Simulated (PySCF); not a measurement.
# NMR parameters of Ga(NH3)Et3

Ga(NH3)Et3, C6H18GaN, point group C3.

Geometry (Å), atoms numbered from 1 in this order:
```xyz
26

Ga    0.0031   -0.0028   -0.4129
N    -0.0291    0.0072    1.7703
H     0.1561   -0.9243    2.1409
H    -0.9359    0.3079    2.1248
H     0.6769    0.6380    2.1481
C     1.9895   -0.0311   -0.6677
C     2.6994   -1.2274   -0.0400
H     2.4208    0.9127   -0.2868
H     2.1857   -0.0135   -1.7547
H     3.7915   -1.2219   -0.2040
H     2.5533   -1.2721    1.0546
H     2.3203   -2.1818   -0.4413
C    -0.9615    1.7249   -0.7190
C    -0.2979    2.9485   -0.0932
H    -2.0026    1.6297   -0.3594
H    -1.0525    1.8719   -1.8100
H    -0.8495    3.8869   -0.2797
H    -0.2063    2.8589    1.0045
H     0.7250    3.0972   -0.4771
C    -1.0120   -1.7041   -0.7038
C    -2.4159   -1.7192   -0.1041
H    -0.4227   -2.5567   -0.3197
H    -1.0754   -1.8716   -1.7940
H    -2.9601   -2.6618   -0.2910
H    -2.4025   -1.5852    0.9929
H    -3.0393   -0.9043   -0.5077
```

GIAO calculations in PySCF 2.14 on the PBE0-D3(BJ)/def2-SVP structure: isolated species, non-relativistic, equivalent atoms averaged; basis pcSseg-1 (pcSseg-2 on Ga).

Problem. Give the isotropic shieldings (ppm) with B3LYP, PBE, PBE0.

Solution. 
| atoms | environment | B3LYP | PBE | PBE0 |
| --- | --- | --- | --- | --- |
| Ga1 | Ga bonded to 3 C, N | 1312 | 1269 | 1344 |
| N2 | nitrogen bonded to Ga, 3 H | 237.9 | 238.4 | 242.6 |
| C7/C14/C21 | carbon bonded to C, 3 H | 165.1 | 166.1 | 171.1 |
| C6/C13/C20 | carbon bonded to C, Ga, 2 H | 176.6 | 176.7 | 183.4 |
| H3/H4/H5 | hydrogen on a nitrogen bonded to Ga | 29.92 | 29.85 | 29.84 |
| H10/H11/H12/H17/H18/H19/H24/H25/H26 | hydrogen on a carbon bonded to C | 30.32 | 30.11 | 30.25 |
| H8/H9/H15/H16/H22/H23 | hydrogen on a carbon bonded to C, Ga | 31.21 | 30.91 | 31.14 |
| HOMO–LUMO gap (eV) | – | 5.83 | 4.31 | 6.39 |

Problem. And the chemical shifts, against references computed in the same way?

Solution. 
```json
{"atoms": "Ga1", "nucleus, reference": "71Ga, [Ga(H2O)6]3+", "B3LYP": "487", "PBE": "478", "PBE0": "473"}
{"atoms": "N2", "nucleus, reference": "15N, NH3", "B3LYP": "25.7", "PBE": "26.7", "PBE0": "23.1"}
{"atoms": "C7/C14/C21", "nucleus, reference": "13C, TMS", "B3LYP": "14.1", "PBE": "13.9", "PBE0": "13.3"}
{"atoms": "C6/C13/C20", "nucleus, reference": "13C, TMS", "B3LYP": "2.7", "PBE": "3.4", "PBE0": "1.0"}
{"atoms": "H3/H4/H5", "nucleus, reference": "1H, TMS", "B3LYP": "1.46", "PBE": "1.35", "PBE0": "1.43"}
{"atoms": "H10/H11/H12/H17/H18/H19/H24/H25/H26", "nucleus, reference": "1H, TMS", "B3LYP": "1.06", "PBE": "1.08", "PBE0": "1.02"}
{"atoms": "H8/H9/H15/H16/H22/H23", "nucleus, reference": "1H, TMS", "B3LYP": "0.18", "PBE": "0.29", "PBE0": "0.13"}
```

Problem. Which part of the shielding of Ga1 depends on the functional?

Solution. Diamagnetic: B3LYP 2646, PBE 2646, PBE0 2646 ppm; paramagnetic: B3LYP -1333, PBE -1377, PBE0 -1302 ppm. The diamagnetic part, set mainly by inner electrons, hardly moves; the paramagnetic part goes with low-lying magnetically allowed excitations and carries the spread.

Problem. What couplings does PBE/pcJ-1 (pcSseg-1 on Ga) (spin–dipole term only in couplings to heteroatoms) give?

Solution. 1J(C7,H10) = 117.9, 1J(C6,H8) = 114.8, 1J(N2,H3) = -63.0, 1J(C6,C7) = 28.3, 2J(H8,H9) = -13.2, 2J(H10,H11) = -12.1, 2J(H3,H4) = -8.8, 2J(C6,C13) = 6.0, 2J(C7,H8) = -3.3, 3J(H8,H10) = 8.8 Hz (averaged over equivalent pairs; isotopes 13C, 1H, 15N).

Relativistic effects, spin–orbit coupling among them, are left out; they matter for Ga and for the light atoms bonded to it. Experimental scales use liquid or dissolved standards, which lie at an offset from isolated NH3 (liquid NH3: subtract about 20 ppm).

Wall-clock times with 26 atoms in the input: B3LYP/pcSseg-1 Ga:pcSseg-2 NMR shielding, 49 s; PBE/pcSseg-1 Ga:pcSseg-2 NMR shielding, 76 s; PBE0/pcSseg-1 Ga:pcSseg-2 NMR shielding, 1.7 min; PBE/pcJ-1 Ga:pcSseg-1 indirect spin-spin coupling, 1.7 min. They ran on 2 threads of Intel Xeon Platinum 8259CL. Each time covers all that its run computed. The hosts were shared with other jobs.
